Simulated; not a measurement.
Born–Oppenheimer molecular dynamics of CH$_{4}$Al$_{2}$S (8 atoms, charge 0, multiplicity 1). It starts at the highest image of a converged band. Of that band: Neighbouring images differ by up to 1.8 eV, so the band resolves the path poorly. A vibrational analysis at the climbing image gives one clearly imaginary mode, 783i cm⁻¹: a first-order saddle point.

Computed with RKS B3LYP-D4/def2-SVP.

* ensemble: NVE (velocity Verlet)
* time step: 0.5 fs
* steps asked: 200
* starting velocities drawn for: 300 K
* seed: 7716

First frame:

```xyz
8
Properties=species:S:1:pos:R:3
C -0.806 1.140 -0.436
Al 0.788 0.990 0.677
Al 0.843 -1.597 -0.277
S -1.129 -0.448 0.535
H -0.810 0.986 -1.519
H -1.538 1.903 -0.141
H 2.089 0.105 0.861
H 0.564 -3.078 0.299
```

Question: How far do the bonds stretch over the last three quarters of this one trajectory? (Pairs bonded in most of those frames.)

Answer: 
```tsv
bond	mean (Å)	spread (Å)	shortest	longest
C1–Al2	2.084	0.145	1.85	2.29
C1–S4	1.886	0.078	1.76	2.01
C1–H5	1.110	0.036	1.05	1.17
C1–H6	1.103	0.020	1.07	1.14
Al3–S4	2.247	0.088	2.13	2.41
Al3–H7	1.651	0.135	1.43	1.87
Al3–H8	1.595	0.023	1.56	1.64
```

Mean temperature of the second half: 1286 K. The conserved energy stayed within 0.26 meV per atom of its start (net change -0.022 meV per atom), so the integration is sound. The system heated up, since it started high on the potential surface and ran downhill. A run of 0.1 ps of so small a system gives no equilibrium averages. The orbitals stay closed-shell, which can raise the energy where a bond breaks towards radicals; this wasn't checked here.

Time of the run: 6.3 min on 2 threads of Arm Neoverse V1 (shared host), peak memory 0.17 GiB.
